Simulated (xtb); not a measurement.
C3H8N, charge -1, singlet, geometry from GFN2-xTB of the parent state (a state made from the parent by changing its charge); xtb with GFN2-xTB.

xtb was given this input:
```
$ xtb mol.xyz --gfn 2 --chrg -1 --uhf 0 --json

# file mol.xyz
12

C     -0.62667224     1.28621302     0.14329601
C     -0.01933799    -0.03669344     0.39344739
C      1.43057375    -0.11714234    -0.07366094
N     -0.79208577    -1.07592181    -0.32245454
H     -0.42635380     1.79297116    -0.78303827
H     -1.47513026     1.61073911     0.71632173
H     -0.08000978    -0.29774481     1.45626300
H      2.04796456     0.56417111     0.50512215
H      1.50318320     0.15377893    -1.12483008
H      1.80094900    -1.13067584     0.05145895
H     -0.77226340    -0.89055284    -1.32089195
H     -1.76112015    -1.06549754    -0.02171849
```

Q: Predict the main parts of the log of this xtb run.

A: 
```
   ID    Z sym.   atoms
    1    6 C      1-3
    2    7 N      4
    3    1 H      5-12

           -------------------------------------------------
          |                Calculation Setup                |
           -------------------------------------------------

           -------------------------------------------------
          |                 G F N 2 - x T B                 |
           -------------------------------------------------

          ...................................................
          :                      SETUP                      :
          :.................................................:
          :  # basis functions                  24          :
          :  # atomic orbitals                  24          :
          :  # shells                           16          :
          :  # electrons                        26          :
          :  max. iterations                   250          :
          :  Hamiltonian                  GFN2-xTB          :
          :  restarted?                      false          :
          :  GBSA solvation                  false          :
          :  PC potential                    false          :
          :  electronic temp.          300.0000000     K    :
          :  accuracy                    1.0000000          :
          :  -> integral cutoff          0.2500000E+02      :
          :  -> integral neglect         0.1000000E-07      :
          :  -> SCF convergence          0.1000000E-05 Eh   :
          :  -> wf. convergence          0.1000000E-03 e    :
          :  Broyden damping             0.4000000          :
          :  net charge                         -1          :
          :  unpaired electrons                  0          :
          ...................................................

 iter      E             dE          RMSdq      gap      omega  full diag
   1    -13.5669214 -0.135669E+02  0.358E+00    9.25       0.0  T
   2    -13.6512842 -0.843628E-01  0.193E+00    6.96       1.0  T
   3    -13.6525263 -0.124204E-02  0.112E+00    6.80       1.0  T
   4    -13.6527126 -0.186330E-03  0.187E-01    6.55       1.0  T
   5    -13.6527803 -0.676772E-04  0.750E-02    6.55       1.0  T
   6    -13.6527850 -0.472997E-05  0.312E-02    6.55       1.0  T
   7    -13.6527855 -0.469863E-06  0.452E-03    6.56       6.4  T
   8    -13.6527855 -0.194353E-07  0.128E-03    6.56      22.5  T
   9    -13.6527855 -0.827214E-09  0.166E-04    6.56     173.9  T
[...]
         :: total energy             -13.468845469118 Eh    ::
[...]
     8   1 H        0.925    -0.006     3.164     2.782
     9   1 H        0.925    -0.002     3.096     2.752
    10   1 H        0.925    -0.021     3.447     2.903
    11   1 H        0.860     0.090     1.888     2.153
    12   1 H        0.860     0.090     1.894     2.156

 Mol. C6AA /au·bohr⁶  :       1339.670335
 Mol. C8AA /au·bohr⁸  :      26614.292991
 Mol. α(0) /au        :         56.113520

Wiberg/Mayer (AO) data.
largest (>0.10) Wiberg bond orders for each atom

 ---------------------------------------------------------------------------
     #   Z sym  total        # sym  WBO       # sym  WBO       # sym  WBO
 ---------------------------------------------------------------------------
     1   6 C    3.126 --     2 C    1.076     6 H    0.965     5 H    0.965
     2   6 C    3.927 --     1 C    1.076     3 C    0.989     7 H    0.962
                             4 N    0.897
     3   6 C    3.989 --     8 H    0.990     2 C    0.989     9 H    0.988
                            10 H    0.987
     4   7 N    2.953 --    12 H    0.977    11 H    0.976     2 C    0.897
     5   1 H    0.978 --     1 C    0.965
     6   1 H    0.977 --     1 C    0.965
     7   1 H    0.996 --     2 C    0.962
     8   1 H    1.000 --     3 C    0.990
     9   1 H    1.000 --     3 C    0.988
    10   1 H    1.000 --     3 C    0.987
    11   1 H    0.992 --     4 N    0.976
    12   1 H    0.992 --     4 N    0.977
 ---------------------------------------------------------------------------

Topologies differ in total number of bonds
Writing topology from bond orders to xtbtopo.mol

molecular dipole:
                 x           y           z       tot (Debye)
 q only:        0.871      -1.336      -0.172
   full:        0.693      -1.331      -0.381       3.936
molecular quadrupole (traceless):
                xx          xy          yy          xz          yz          zz
 q only:        1.166       3.844      -5.031       0.786      -0.237       3.865
  q+dip:        2.794       3.197      -7.942       0.774      -1.395       5.147
   full:        2.896       3.224      -8.023       0.509      -1.316       5.127

           -------------------------------------------------
          | TOTAL ENERGY              -13.468845469118 Eh   |
          | GRADIENT NORM               0.089788229966 Eh/α |
          | HOMO-LUMO GAP               6.558120066622 eV   |
           -------------------------------------------------

normal termination of xtb
```
